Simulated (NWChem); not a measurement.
```
          SMILES         formula  geometry optimised at
-  -------------  --------------  ---------------------
A    [F][Pb][Br]  PbBrF, singlet          PBE0/def2-SVP
B      FC1=COCC1          C4H5FO    PBE-D3(BJ)/def2-SVP
C  C[N](C)[AlH2]         C2H8AlN    PBE-D3(BJ)/def2-SVP
D     [F][Pb][I]   PbIF, singlet          PBE0/def2-SVP
```

Question: Rank by vertical ionisation energy (ΔSCF), lowest first, as NWChem gives it at PBE/def2-SVP; def2 core potentials past Kr. Flexible species stand in one conformer each, which need not be the lowest.

Answer: B (8.10 eV), C (8.31 eV), D (9.34 eV), A (9.90 eV)
